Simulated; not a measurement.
Kinetic energies: the exact non-interacting value of the Kohn-Sham orbitals and orbital-free approximations, as 100 (|E| - |E exact|)/|E exact|, negative where the magnitude is too small. Species: Ca [Ar] 4s2; Ra86+ [He]; N3+ [He] 2s2. All-electron calculation, non-relativistic Kohn-Sham, LDA (Slater exchange, Perdew-Wang correlation), spin-polarised, spherical densities, point nucleus. Program: a radial shooting solver on a logarithmic mesh with Libxc functionals. Every spin shell is full or empty, so the densities are truly spherical. Functionals are evaluated on that one density, not self-consistently.

[
 {"functional": "exact (hartree)", "Ca": "674.655", "Ra86+": "7681.38", "N3+": "50.5257"},
 {"functional": "Thomas-Fermi", "Ca": "-6.96", "Ra86+": "-8.25", "N3+": "-10.62"},
 {"functional": "TF + vW", "Ca": "+49.58", "Ra86+": "+91.75", "N3+": "+79.19"},
 {"functional": "LC94", "Ca": "+0.06", "Ra86+": "+2.34", "N3+": "-0.61"},
 {"functional": "revAPBEK", "Ca": "+0.49", "Ra86+": "+3.07", "N3+": "+0.20"},
 {"functional": "Perdew 92", "Ca": "-0.66", "Ra86+": "+2.88", "N3+": "-0.62"},
 {"functional": "Pearson", "Ca": "-1.42", "Ra86+": "-2.24", "N3+": "-4.73"},
 {"functional": "LKT", "Ca": "+27.81", "Ra86+": "+62.75", "N3+": "+51.00"},
 {"functional": "DePristo-Kress", "Ca": "-0.01", "Ra86+": "+3.06", "N3+": "-1.95"},
 {"functional": "Ernzerhof", "Ca": "-0.16", "Ra86+": "+6.83", "N3+": "+1.32"}
]

Timing: 3 timed runs behind this took 0.05 to 0.13 s of wall time each, on one thread (processor not recorded).
